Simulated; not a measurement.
A set of 12 reactions (group exchange), with CCSD(T)/CBS values in kJ/mol:

| reaction | ΔE |
| --- | --- |
| `C=CCCCC` + CH₄ → `C=CCCC` + `CC` | 8.1 |
| `OC(O)(S)S` + SiH₄ → `OC([SiH3])(S)S` + H₂O | -34.1 |
| `O[SiH2][SnH2][Cl]` + CH₄ → `[CH3][SnH2][SiH2]O` + HCl | 124.1 |
| `[BH2][GeH2][O][SiH2]F` + `CC(C)(O)F` → `CC(O)(F)[SiH2]F` + `[BH2][GeH2][O]C` | 234.8 |
| `C[SiH2][AlH][O][SiH3]` + `CF` → `F[CH2][AlH][O][SiH3]` + `C[SiH3]` | 23.1 |
| `CCO[SiH3]` + `[NH2][AlH][SiH2]O` → `[NH2][Al]([SiH3])[SiH2]O` + `CCO` | 78.1 |
| `F[SiH2]BC[SiH3]` + SiH₄ → `F[SiH2]B[SiH3]` + `C[SiH3]` | 34.5 |
| `[GeH3][Se][GeH3]` + `C=C` → `C=C[Se][GeH3]` + GeH₄ | 100.9 |
| `B[NH][Al]([CH3])[CH3]` + `C=C(C)CS` → `[CH3][Al]([CH3])[CH2]S` + `BNC(=C)C` | 81.8 |
| `CO[SiH](Cl)I` + CH₄ → `C[SiH](Cl)I` + CH₃OH | 98.9 |
| `C#[C][AlH][CH3]` + `[SnH4]` → `[CH3][AlH][SnH3]` + `C#C` | 18.2 |
| `N=COC[SeH]` + `FCO[SiH3]` → `FCO[SiH2][SeH]` + `COC=N` | -137.4 |

Gas-phase electronic energies from the program, PBE0-D4/def2-TZVP geometries. CBS: MP2 limit from def2 TZ/QZ plus the TZ coupled-cluster correction, frozen cores. This one scheme is used for every species. DFT in def2-TZVPP. B3LYP here is the variant with VWN-RPA as its local correlation; programs differ in this. def2 core potentials past Kr. For Ge, I, Se, Sn outer-core shells are correlated without core-valence functions, which leaves a few kJ/mol of doubt a bond. Scalar relativity is left out up to krypton. Each species was taken in one conformer, which may not be the lowest. Close contacts that the SMILES don't draw, and that count in the energies: S···Al 2.52 Å in `[CH3][Al]([CH3])[CH2]S`.

(1) Give the mean, mean absolute and largest difference (level minus CCSD(T)/CBS, kJ/mol) for: PBE-D4, r2SCAN-D4, PBE0-D4, B3LYP-D4, ωB97X-V, B3LYP, HF/def2-TZVPP, MP2/def2-TZVPP, SCS-MP2/def2-TZVPP, CCSD/def2-TZVPP, CCSD(T)/def2-TZVPP, SCS-MP2/def2-QZVPP, HF/CBS(def2), CCSD/CBS(def2). (Best estimate.)

The largest T1 diagnostic in the set is 0.014, for `COC=N` (customary mark 0.02).

CCSD(T)/CBS is a level of theory with its own doubt, and the functionals carry their triple-zeta basis error, so these figures describe this set and don't rank the functionals.

## Answers

(1) Computed: 
```json
{"level": "PBE-D4", "mean": "-6.7", "mean absolute": "10.2", "largest": "-28.7"}
{"level": "r2SCAN-D4", "mean": "-0.5", "mean absolute": "5.9", "largest": "-14.8"}
{"level": "PBE0-D4", "mean": "-3.7", "mean absolute": "7.3", "largest": "-18.0"}
{"level": "B3LYP-D4", "mean": "0.7", "mean absolute": "4.9", "largest": "-13.8"}
{"level": "ωB97X-V", "mean": "0.9", "mean absolute": "4.4", "largest": "16.3"}
{"level": "B3LYP", "mean": "0.2", "mean absolute": "6.7", "largest": "20.4"}
{"level": "HF/def2-TZVPP", "mean": "9.9", "mean absolute": "14.0", "largest": "33.3"}
{"level": "MP2/def2-TZVPP", "mean": "2.4", "mean absolute": "4.5", "largest": "8.7"}
{"level": "SCS-MP2/def2-TZVPP", "mean": "3.7", "mean absolute": "5.8", "largest": "12.5"}
{"level": "CCSD/def2-TZVPP", "mean": "1.8", "mean absolute": "3.7", "largest": "11.4"}
{"level": "CCSD(T)/def2-TZVPP", "mean": "1.0", "mean absolute": "3.4", "largest": "9.0"}
{"level": "SCS-MP2/def2-QZVPP", "mean": "3.3", "mean absolute": "4.7", "largest": "13.8"}
{"level": "HF/CBS(def2)", "mean": "10.4", "mean absolute": "14.5", "largest": "31.7"}
{"level": "CCSD/CBS(def2)", "mean": "0.8", "mean absolute": "2.0", "largest": "4.1"}
```

Wall times of runs on species here (2 to 18 atoms): PBE-D4/def2-TZVPP single point (44 runs), 0.25 to 17 s each on 2 to 4 threads, plus one NVIDIA H100 GPU for one of the runs; r2SCAN-D4/def2-TZVPP single point (44 runs), 0.45 to 18 s each on 2 to 4 threads, plus one NVIDIA H100 GPU for one of the runs; wB97X-V/def2-TZVPP single point (44 runs), 0.5 to 27 s each on 2 to 4 threads, plus one NVIDIA H100 GPU for one of the runs; CCSD(T)/def2-QZVPP single point (12 runs), 0.95 s to 4.8 min each on 2 threads, plus one NVIDIA H100 GPU for 3 of the runs; MP2/def2-QZVPP single point (31 runs), 6.5 to 37 s each on 2 to 4 threads, plus one NVIDIA H100 GPU for 2 of the runs; CCSD(T)/def2-TZVPP single point (44 runs), 0.25 s to 14 min each on 2 to 4 threads, plus one NVIDIA H100 GPU for 3 of the runs. They ran on various AMD EPYC, Arm Neoverse and Intel Xeon processors (where recorded). Some hosts and some GPUs were shared with other jobs. The program was a development build.
